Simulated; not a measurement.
Reactions of `N[Si](N)(N)N`.

Isolated molecules relaxed with PBE0-D4/def2-TZVP; ΔE leaves out vibrations. CBS: MP2 limit from def2 TZ/QZ plus the TZ coupled-cluster correction, frozen cores. DFT in def2-TZVPP. B3LYP here is the variant with VWN-RPA as its local correlation; programs differ in this. Elements past krypton have def2 core potentials. For Ga, K, Nb outer-core shells are correlated without core-valence functions, which leaves a few kJ/mol of doubt a bond. Scalar relativity is left out up to krypton. Each species was taken in one conformer, which may not be the lowest.

| reaction | CCSD(T)/CBS(def2) (kJ/mol) |
| --- | --- |
| `N[Si](N)(N)N` + `[Cl][GaH][Cl]` → `N[SiH](N)N` + `[NH2][Ga]([Cl])[Cl]` | 20 |
| `N[Si](N)(N)N` + `OC(F)F` → `N[SiH](N)N` + `NC(O)(F)F` | ? |
| `N[Si](N)(N)N` + `C[SiH2][SiH](O)Cl` → `N[Si](N)(N)Cl` + `C[SiH2][SiH](N)O` | -1 |
| `N[Si](N)(N)N` + `[OH][K]` → `N[Si](N)(N)O` + `[NH2][K]` | 32 |
| `N[Si](N)(N)N` + `CC(=O)F` → `N[Si](N)(N)F` + `CC(N)=O` | -122 |
| `N[Si](N)(N)N` + `[O]=[Nb]([OH])([OH])[F]` → `N[Si](N)(N)O` + `[NH2][Nb](=[O])([OH])[F]` | ? |
| `N[Si](N)(N)N` + `CO[SiH](N)F` → `N[Si](N)(N)F` + `CO[SiH](N)N` | -9 |

Q: Fill in the missing values. (Best estimate.)

A: the program gave: `N[Si](N)(N)N` + `OC(F)F` → `N[SiH](N)N` + `NC(O)(F)F`: +91.5 kJ/mol; `N[Si](N)(N)N` + `[O]=[Nb]([OH])([OH])[F]` → `N[Si](N)(N)O` + `[NH2][Nb](=[O])([OH])[F]`: -13.4 kJ/mol.

Largest T1 diagnostic: 0.022, for `[O]=[Nb]([OH])([OH])[F]`.

Wall times of runs on species here (3 to 14 atoms): PBE0-D4/def2-TZVPP single point (19 runs), 1.1 to 15 s each on 2 to 4 threads, plus one NVIDIA H100 GPU for one of the runs; PBE0-D4/def2-TZVP vibrational analysis (17 runs), 11 s to 3.6 min each on 2 to 4 threads. They ran on various AMD EPYC, Arm Neoverse and Intel Xeon processors (where recorded). Some hosts and some GPUs were shared, and the program was a development build.
